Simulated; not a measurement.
Problem. All-electron atom: At III in [Hg] 6p3. Calculated with a radial shooting solver on a logarithmic mesh with Libxc functionals: scalar-relativistic Kohn-Sham, r2SCAN, spin-polarised, spherical densities, finite nucleus; open shells are filled with parallel spins first (spin-orbit coupling, left out, can overturn this in heavy ions); meta-GGA in the generalised Kohn-Sham scheme; Fermi nuclear charge, rms radius 5.5391 fm. Some entries of the table are withheld. Estimate them.

| orbital | occ. | eigenvalue (hartree) | <1/r> (bohr^-1) | <r^2> (bohr^2) |
|---|---|---|---|---|
| 1s up | 1 | -3527.614 | 107.2 | 0.0003253 |
| 1s down | 1 | -3527.610 | 107.2 | 0.0003253 |
| 2s up | 1 | -641.2991 | 25.23 | 0.004910 |
| 2s down | 1 | -641.2987 | 25.23 | 0.004909 |
| 2p up | 3 | -545.5961 | 21.86 | 0.004237 |
| 2p down | 3 | -545.5941 | 21.86 | 0.004237 |
| 3s up | 1 | -157.4736 | 9.353 | 0.03146 |
| 3s down | 1 | -157.4724 | 9.353 | 0.03146 |
| 3p up | 3 | -130.2109 | 8.382 | 0.03291 |
| 3p down | 3 | -130.2093 | 8.381 | 0.03291 |
| 3d up | 5 | -103.5770 | 7.832 | 0.02733 |
| 3d down | 5 | -103.5753 | 7.832 | 0.02733 |
| 4s up | 1 | -37.90783 | 4.038 | 0.1487 |
| 4s down | 1 | -37.90443 | 4.038 | 0.1487 |
| 4p up | 3 | -28.94302 | 3.615 | 0.1710 |
| 4p down | 3 | -28.93960 | 3.615 | 0.1709 |
| 4d up | 5 | -18.89768 | 3.256 | 0.1902 |
| 4d down | 5 | -18.89374 | 3.256 | 0.1901 |
| 4f up | 7 | -7.92857 | 2.881 | 0.2073 |
| 4f down | 7 | -7.92405 | 2.882 | 0.2071 |
| 5s up | 1 | -7.67911 | 1.734 | 0.6995 |
| 5s down | 1 | -7.66865 | 1.732 | 0.7007 |
| 5p up | 3 | (1) | 1.495 | 0.9031 |
| 5p down | 3 | (2) | 1.494 | 0.9026 |
| 5d up | 5 | (3) | (4) | 1.448 |
| 5d down | 5 | (5) | (6) | 1.413 |
| 6s up | 1 | -1.43043 | 0.6745 | 4.076 |
| 6s down | 1 | -1.31993 | 0.6971 | 3.892 |
| 6p up | 3 | -0.90117 | 0.5413 | 6.105 |
| 6p down | 0 | -0.76465 | 0.5516 | 5.983 |

Solution. 
(1) 5p up eigenvalue (hartree): -5.09592
(2) 5p down eigenvalue (hartree): -5.08923
(3) 5d up eigenvalue (hartree): -2.19410
(4) 5d up <1/r> (bohr^-1): 1.170
(5) 5d down eigenvalue (hartree): -2.17951
(6) 5d down <1/r> (bohr^-1): 1.179

Timing: the run behind this took 0.24 s (wall time) on one thread (processor not recorded).
